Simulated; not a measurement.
Species: Ac II. Configuration: [Rn] 5f1 7s1 (not the ground configuration). Method: scalar-relativistic Kohn-Sham, BLYP, spin-polarised, spherical densities, finite nucleus; open shells are filled with parallel spins first (spin-orbit coupling, left out, can overturn this in heavy ions); Fermi nuclear charge, rms radius 5.6697 fm; computed with a radial shooting solver on a logarithmic mesh with Libxc functionals.

Radial electron density D(r) = 4 pi r^2 rho(r):

r (bohr)  D(r) (e/bohr)   spin D(r)
0.002013          44.90    0.000961
0.002362          53.77     0.00113
0.002772          63.68     0.00131
0.003253          74.45     0.00148
0.003817          85.75     0.00164
0.004479          97.06     0.00176
0.005257          107.7     0.00181
0.006169          116.8     0.00177
0.007239          123.4     0.00161
0.008495          126.9     0.00131
0.009969          126.8    0.000890
0.0117            123.5    0.000390
0.01373           118.3  -0.0000875
0.01611           113.6   -0.000391
0.01891           112.3   -0.000349
0.02219           117.1    0.000165
0.02583           128.2     0.00107
0.03031           145.0     0.00220
0.03557           162.0     0.00301
0.04174           172.2     0.00287
0.04898           170.7     0.00156
0.05748           158.2   -0.000299
0.06746           143.0    -0.00105
0.07916           136.5     0.00132
0.0929            144.6     0.00773
0.109             159.7      0.0172
0.1279            164.9      0.0281
0.1501            149.0      0.0413
0.1762            120.2      0.0599
0.2067            100.3      0.0829
0.2426            102.2      0.0983
0.2847            114.4      0.0895
0.3315            114.5      0.0577
0.389             94.25      0.0222
0.4565            65.46      0.0125
0.5357            45.16      0.0363
0.6286            37.24      0.0866
0.7377            33.86       0.168
0.8657            28.13       0.294
1.016             20.37       0.441
1.192             13.96       0.540
1.399             10.22       0.536
1.642             8.001       0.442
1.927             6.012       0.345
2.261             3.999       0.324
2.653             2.343       0.380
3.113             1.291       0.446
3.654            0.7367       0.450
4.253            0.4535       0.373
4.991            0.2587       0.243
5.858            0.1252       0.123
6.874           0.04813      0.0479
8.067           0.01431      0.0143
9.466          0.003293     0.00329
11.11         0.0006045    0.000604

D(r) has 4 maxima, at r = 0.00913, 0.0445, 0.124, 0.308 bohr, and minima at 0.0182, 0.0785, 0.220 bohr, inside which lie 1.85, 10.89, 30.14 electrons.

The calculation behind this took 0.42 s of wall time on one thread (processor not recorded).
